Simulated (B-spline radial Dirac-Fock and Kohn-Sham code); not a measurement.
## Binding energies of Ds⁸²⁺ at several levels of theory

System: the Ds⁸²⁺ ion, [Ar] 3d10 (predicted ground configuration).

The density-functional columns are spherical, spin-unpolarised Dirac-Kohn-Sham results without Breit or QED terms: −ε is minus the orbital energy of the initial state and ΔSCF the difference of two total energies. The reference in the last column comes from Dirac-Fock energy differences between relaxed states, corrected for Breit and QED terms. All numbers are from a radial B-spline solver, in eV; a selection of levels is shown. For the 1s level of heavy atoms much of the gap between ΔSCF and the reference is the Breit and QED part, -1405.9 eV here; for other levels the error of the functional can be larger.

```csv
level,LDA −ε,LDA ΔSCF,Dirac-Fock
K (1s),188442.9,189573.7,188128.4
L1 (2s),42861.6,43127.6,43065.5
L2 (2p1/2),41960.9,42306.9,42035.8
L3 (2p3/2),32120.0,32363.5,32312.9
M1 (3s),15611.0,15717.8,15758.7
M2 (3p1/2),15189.4,15305.0,15297.0
M3 (3p3/2),12708.4,12804.2,12827.4
M4 (3d3/2),12072.1,12184.3,12163.1
M5 (3d5/2),11626.0,11732.6,11724.5
```

For the outermost level NIST gives 11730 ± 170 eV (theoretical); the differences from it are LDA −ε -103.95, LDA ΔSCF +2.62, Dirac-Fock -5.48 eV.

Values without a named source are computed, but for edge energies of neutral atoms, which are taken from tables.
